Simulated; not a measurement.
The numbers below are computed, except where a source is named.
C2+, configuration [He] 2s1.75 3s0.25 (fractional occupations, a model configuration). Level of theory: scalar-relativistic Kohn-Sham, LDA (Slater exchange, VWN5 correlation), spin-polarised, spherical densities, finite nucleus; open shells are filled with parallel spins first; Fermi nuclear charge, rms radius 2.4702 fm (a radial shooting solver on a logarithmic mesh with Libxc functionals).

Normalised radial functions P(r) = r R(r), r in bohr:

```
   r/bohr * 1s up (the largest magnitude, 1.72, reaches the edge; | marks zero)
  0.01331 |          *
  0.01665 |            *
    0.021 |               *
  0.02649 |                   *
   0.0334 |                       *
  0.04212 |                            *
  0.05312 |                                 *
  0.06646 |                                      *
  0.08382 |                                            *
   0.1057 |                                                 *
   0.1333 |                                                    *
   0.1681 |                                                      *
    0.212 |                                                     *
   0.2652 |                                                 *
   0.3345 |                                          *
   0.4218 |                                 *
    0.532 |                      *
   0.6709 |             *
   0.8461 |      *
    1.059 |  *
    1.335 |*
    1.684 *
    2.123 *
    2.677 *
     3.35 *
    4.224 *
    5.327 *
    6.719 *
    8.473 *
    10.69 *
```

1s up: eigenvalue -309.37 eV, 0 radial nodes, <r> = 0.272 bohr, 90 % of the charge inside 0.488 bohr.

The run behind this took 0.05 s on one thread of Arm Neoverse V2. The host was shared with other jobs, which can slow a run.
